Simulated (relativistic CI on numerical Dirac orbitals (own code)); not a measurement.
## Line list: Forbidden lines, Rg70+

Method of calculation: Dirac-Coulomb-Breit CI, KLI orbitals optimised for each configuration, a model potential for QED, unscaled Slater integrals (own radial code, finite nucleus).

Configurations in the expansion (outside the closed core [Ar] 3d10): 4s2.4p6.4d5, 4s2.4p6.4d4.4f, 4s2.4p5.4d6, 4s.4p6.4d5.4f, 4p6.4d7, 4p5.4d8, 4s2.4p6.4d3.5s2, 4s2.4p6.4d2.4f.5s2, 4s.4p6.4d3.4f.5s2. Double excitations out of closed p, d and f shells are left out; levels of such configurations are missing from the list, as are those of other unlisted configurations, and high levels can miss mixing partners.

| λ vac (Å) | Lower | Upper | Type | A (s⁻¹) | log gf |
| --- | --- | --- | --- | --- | --- |
| 77.406 | 4s2.4p6.4d5 6S_5/2 [2] | 4s2.4p6.4d5 4P_3/2 [17] | M1 | 1.50e+07 | -4.27 |
| 77.618 | 4s2.4p6.4d5 4G_7/2 [3] | 4s2.4p6.4d5 4F_5/2 [21] | M1 | 1.21e+07 | -4.18 |
| 79.085 | 4s2.4p6.4d5 4G_7/2 [3] | 4s2.4p6.4d5 2H_9/2 [19] | M1 | 5.54e+06 | -4.28 |
| 79.734 | 4s2.4p6.4d5 2H_11/2 [4] | 4s2.4p6.4d5 2H_9/2 [19] | M1 | 7.22e+06 | -4.16 |
| 80.729 | 4s2.4p6.4d5 6S_5/2 [2] | 4s2.4p6.4d5 4D_7/2 [12] | M1 | 1.04e+07 | -4.09 |
| 81.198 | 4s2.4p6.4d5 4G_7/2 [3] | 4s2.4p6.4d5 2F_5/2 [18] | M1 | 1.27e+07 | -4.12 |
| 81.936 | 4s2.4p6.4d5 2G_9/2 [6] | 4s2.4p6.4d5 2H_9/2 [19] | M1 | 2.22e+07 | -3.65 |
| 82.334 | 4s2.4p6.4d5 4D_3/2 [5] | 4s2.4p6.4d5 4P_3/2 [17] | M1 | 3.16e+07 | -3.89 |
| 82.980 | 4s2.4p6.4d5 4D_3/2 [5] | 4s2.4p6.4d5 4D_1/2 [16] | M1 | 3.59e+07 | -4.13 |
| 83.080 | 4s2.4p6.4d5 2D_5/2 [1] | 4s2.4p6.4d5 4D_3/2 [5] | M1 | 3.40e+07 | -3.85 |
| 83.330 | 4s2.4p6.4d5 2H_11/2 [4] | 4s2.4p6.4d5 2I_13/2 [15] | M1 | 5.34e+06 | -4.11 |
| 83.935 | 4s2.4p6.4d5 2D_5/2 [1] | 4s2.4p6.4d5 4G_7/2 [3] | M1 | 1.69e+07 | -3.85 |
| 84.138 | 4s2.4p6.4d5 4G_7/2 [3] | 4s2.4p6.4d5 4G_9/2 [14] | M1 | 1.46e+07 | -3.81 |
| 84.552 | 4s2.4p6.4d5 6S_5/2 [2] | 4s2.4p6.4d5 6S_5/2 [11] | M1 | 6.35e+07 | -3.39 |
| 84.873 | 4s2.4p6.4d5 2H_11/2 [4] | 4s2.4p6.4d5 4G_9/2 [14] | M1 | 9.29e+06 | -4.00 |
| 85.205 | 4s2.4p6.4d5 4G_7/2 [3] | 4s2.4p6.4d5 4D_7/2 [12] | M1 | 1.50e+07 | -3.88 |
| 85.667 | 4s2.4p6.4d5 2H_11/2 [4] | 4s2.4p6.4d5 4G_11/2 [13] | M1 | 2.39e+07 | -3.50 |
| 86.052 | 4s2.4p6.4d5 2D_5/2 [7] | 4s2.4p6.4d5 2F_5/2 [18] | M1 | 1.31e+07 | -4.06 |
| 88.523 | 4s2.4p6.4d5 2G_9/2 [6] | 4s2.4p6.4d5 4D_7/2 [12] | M1 | 9.39e+06 | -4.05 |
| 88.784 | 4s2.4p6.4d5 2D_5/2 [1] | 4s2.4p6.4d5 6S_5/2 [2] | M1 | 3.96e+07 | -3.55 |

Terms are leading LS components. Brackets give the number of a level in order of energy, since labels repeat. The list gives strong lines, with weight on those to low levels, among the lowest 200 of 1946 levels, so that lines to higher ones, which can be the strongest, are missing. Levels whose partners in the same complex of configurations lie outside the list can be far off, and so can their lines. Rates are taken at the computed energies, electric ones in the length gauge.

At this charge energies of transitions that change n are usually good to better than 1 %, and those within a shell (Δn = 0) to a few per cent.

LS names give the leading component of a level, which can be under half, so a name can repeat, a term be missing and a line seem to break the LS rules.

Time and hardware: the run behind this took 1.8 s of wall time on one thread of Arm Neoverse N1. The host was shared with other jobs, which can slow a run.
